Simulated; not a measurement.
The numbers below are computed, except where a source is named.
Cm III, configuration [Xe] 4f14 5d10 5f8 6s1 6p6 6f1 (not the ground configuration).

Code: a radial shooting solver on a logarithmic mesh with Libxc functionals. Model: scalar-relativistic Kohn-Sham, BLYP, spin-polarised, spherical densities, finite nucleus; open shells are filled with parallel spins first (spin-orbit coupling, left out, can overturn this in heavy ions); Fermi nuclear charge, rms radius 5.8153 fm.

Energy parts (eV):
| part | energy |
|---|---|
| total | -848937.23 |
| kinetic | 1015839.98 |
| electron-nucleus | -2162985.58 |
| Hartree | 312106.49 |
| exchange-correlation | -13898.12 |

Orbitals (lengths in bohr, moments of r in powers of bohr; <r^-3> diverges for s and p1/2; r(90%) holds 90 % of the orbital's charge):
| orbital | occ. | eigenvalue (eV) | <r^4> | <r^-3> | r(90%) |
|---|---|---|---|---|---|
| 1s up | 1 | -128730.8 | 1.557e-07 | - | 0.0238 |
| 1s down | 1 | -128730.7 | 1.557e-07 | - | 0.0238 |
| 2s up | 1 | -24489.43 | 0.00002086 | - | 0.0841 |
| 2s down | 1 | -24489.36 | 0.00002086 | - | 0.0841 |
| 2p up | 3 | -20045.86 | 0.00001984 | 57060 | 0.0830 |
| 2p down | 3 | -20045.79 | 0.00001984 | 57060 | 0.0830 |
| 3s up | 1 | -6283.649 | 0.0007340 | - | 0.204 |
| 3s down | 1 | -6282.893 | 0.0007339 | - | 0.204 |
| 3p up | 3 | -5062.155 | 0.0009043 | 14070 | 0.215 |
| 3p down | 3 | -5061.363 | 0.0009041 | 14070 | 0.215 |
| 3d up | 5 | -4067.819 | 0.0007023 | 1502 | 0.203 |
| 3d down | 5 | -4067.188 | 0.0007021 | 1502 | 0.203 |
| 4s up | 1 | -1655.913 | 0.01450 | - | 0.427 |
| 4s down | 1 | -1655.379 | 0.01450 | - | 0.427 |
| 4p up | 3 | -1257.400 | 0.02057 | 3785 | 0.467 |
| 4p down | 3 | -1256.937 | 0.02056 | 3784 | 0.467 |
| 4d up | 5 | -879.3541 | 0.02552 | 371.4 | 0.495 |
| 4d down | 5 | -878.8403 | 0.02548 | 371.4 | 0.495 |
| 4f up | 7 | -487.4977 | 0.02744 | 84.53 | 0.505 |
| 4f down | 7 | -486.7304 | 0.02734 | 84.53 | 0.504 |
| 5s up | 1 | -391.5204 | 0.2484 | - | 0.866 |
| 5s down | 1 | -389.1414 | 0.2459 | - | 0.863 |
| 5p up | 3 | -265.9427 | 0.4154 | 936.3 | 0.986 |
| 5p down | 3 | -262.8814 | 0.4102 | 945.2 | 0.983 |
| 5d up | 5 | -139.9985 | 0.8237 | 75.96 | 1.17 |
| 5d down | 5 | -136.2604 | 0.8146 | 76.95 | 1.17 |
| 6s up | 1 | -75.8556 | 5.697 | - | 1.90 |
| 6s down | 0 | -71.9017 | 6.003 | - | 1.92 |
| 6p up | 3 | -45.3808 | 13.56 | 155.5 | 2.36 |
| 6p down | 3 | -42.4326 | 15.03 | 145.1 | 2.43 |
| 5f up | 7 | -26.3135 | 6.147 | 8.556 | 1.91 |
| 5f down | 1 | -22.4130 | 7.695 | 8.336 | 2.01 |
| 6f up | 1 | -6.2352 | 1981 | 0.2229 | 8.29 |

The highest occupied level is 6f up at -6.235 eV. The configuration is held as typed, so some empty levels lie below it. The spin density at the nucleus is 2167 e/bohr^3 (1s 6, 2s -1, 3s -19, 4s 19, 5s -75, 6s 2237).

Cost: the calculation behind this took 0.28 s (wall time) on one thread (processor not recorded).
